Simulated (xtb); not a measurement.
C₃H₃, doublet, geometry from GFN2-xTB.

Here is a job for xtb.
```
$ xtb mol.xyz --gfn 2 --uhf 1 --etemp 10000 --json

# file mol.xyz
6

C      0.01666932    -0.11091760     0.82667082
C      0.00408853    -0.69905031    -0.53382474
C     -0.02162935     0.58225352    -0.59208061
H      0.93754951    -0.07354811     1.39599007
H     -0.88439594    -0.10866141     1.42801722
H     -0.04792456     1.54849588    -1.02860011
```

**Question.** What does this run give for the total energy (a free energy at this electronic temperature), dipole moment, partial charges in atom order?

**Answer.** 
```yaml
total energy (a free energy at this electronic temperature): -7.774642 Ha
dipole_moment: 2.01 D
partial_charges_in_atom_order: C1 -0.03, C2 -0.11, C3 -0.01, H4 0.05, H5 0.05, H6 0.06
```
